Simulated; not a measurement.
The numbers below are computed, except where a source is named.
Spin polarisation of the 2s1 shell in neutral lithium. Start: [He] 2s(up 0.5, down 0.5); electrons of 2s are moved from spin down to spin up, other shells keep equal spins. Code: a radial shooting solver on a logarithmic mesh with Libxc functionals. Model: non-relativistic Kohn-Sham, PBE, spin-polarised, spherical densities, point nucleus. Estimate the energy gained and the exchange splitting at a moment of 0.75 Bohr magnetons.

Answer. At moment 0.75 the spin-polarisation energy is -0.157 eV and the 2s exchange splitting 0.856 eV, that is 1.141 eV per Bohr magneton; E = -I m^2/4 would give I = 1.113 eV.

Cost: of two timed runs behind this, the shorter needed 0.09 s of wall time and the longer 0.1 s, on one thread (processor not recorded).
